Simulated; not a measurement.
Rn37+, 49 electrons, occupied as [Kr] 4d10 4f3.

Method: scalar-relativistic Kohn-Sham, PBEsol, spin-polarised, spherical densities, finite nucleus; open shells are filled with parallel spins first (spin-orbit coupling, left out, can overturn this in heavy ions); Fermi nuclear charge, rms radius 5.6915 fm; computed with a radial shooting solver on a logarithmic mesh with Libxc functionals.

Energy parts (eV):
part                       energy
total                  -619577.03
kinetic                 712852.57
electron-nucleus      -1480430.25
Hartree                 157626.09
exchange-correlation     -9625.44

Orbitals (lengths in bohr, moments of r in powers of bohr; <r^-3> diverges for s and p1/2; r(max) is where P^2 peaks):
| orbital | occ. | eigenvalue (eV) | <r> | r(max) | <1/r> | <r^-3> |
|---|---|---|---|---|---|---|
| 1s up | 1 | -99987.22 | 0.01505 | 0.009131 | 109.2 | - |
| 1s down | 1 | -99987.23 | 0.01505 | 0.009131 | 109.2 | - |
| 2s up | 1 | -19411.58 | 0.06328 | 0.05344 | 25.69 | - |
| 2s down | 1 | -19411.37 | 0.06328 | 0.05344 | 25.69 | - |
| 2p up | 3 | -16692.27 | 0.05801 | 0.04491 | 22.18 | 35820 |
| 2p down | 3 | -16692.09 | 0.05801 | 0.04491 | 22.18 | 35820 |
| 3s up | 1 | -5859.707 | 0.1626 | 0.1506 | 9.552 | - |
| 3s down | 1 | -5855.054 | 0.1625 | 0.1506 | 9.559 | - |
| 3p up | 3 | -5088.626 | 0.1651 | 0.1517 | 8.548 | 8552 |
| 3p down | 3 | -5083.823 | 0.1650 | 0.1516 | 8.554 | 8566 |
| 3d up | 5 | -4353.519 | 0.1497 | 0.1236 | 7.983 | 1004 |
| 3d down | 5 | -4349.816 | 0.1495 | 0.1236 | 7.989 | 1006 |
| 4s up | 1 | -2383.930 | 0.3396 | 0.3286 | 4.381 | - |
| 4s down | 1 | -2377.552 | 0.3398 | 0.3287 | 4.375 | - |
| 4p up | 3 | -2113.657 | 0.3568 | 0.3447 | 3.976 | 2525 |
| 4p down | 3 | -2107.686 | 0.3571 | 0.3448 | 3.970 | 2515 |
| 4d up | 5 | -1827.878 | 0.3602 | 0.3425 | 3.678 | 283.2 |
| 4d down | 5 | -1821.908 | 0.3606 | 0.3427 | 3.671 | 281.9 |
| 4f up | 3 | -1540.102 | 0.3388 | 0.2883 | 3.419 | 67.74 |
| 4f down | 0 | -1533.070 | 0.3394 | 0.2887 | 3.414 | 67.57 |

The highest occupied level is 4f up at -1540.1 eV. Summed over all electrons, <r^2> = 3.549 bohr^2, which gives a Langevin (diamagnetic) susceptibility term of -2.81 x 10^-6 cm^3/mol.

Run time: the run behind this took 0.18 s of wall time on one thread (processor not recorded).
